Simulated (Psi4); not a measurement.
Li (SMILES [Li-]), charge -1, singlet (a gas-phase anion, which may not be bound at this level); PBE/def2-SVP run with Psi4 1.11.

Starting point, a job that works:

The Psi4 input:
```
memory 2 GB

molecule {
-1 1
  Li    0.00000000    0.00000000    0.00000000
}

set basis def2-svp

energy('pbe')
print_variables()
```

It converges to -7.47073 Eh.

Edit:
```diff
 set basis def2-svp
+set docc [3, 1]
```

What happens when this is run?

docc doesn't fit the electrons and irreps. The program stops before any SCF cycle: `Fatal Error: Input DOCC array has the wrong dimensions`.

Edit:
```diff
 set basis def2-svp
+set basis_set df
```

What does the program do after this edit?

An option was typed that Psi4 doesn't have. The program stops before any SCF cycle: `Fatal Error: BASIS_SET is not a valid option.`.

Edit:
```diff
 set basis def2-svp
+set maxiter 2
```

What does the program do after this edit?

maxiter is too small. The run doesn't converge: `Could not converge SCF iterations in 2 iterations.`.
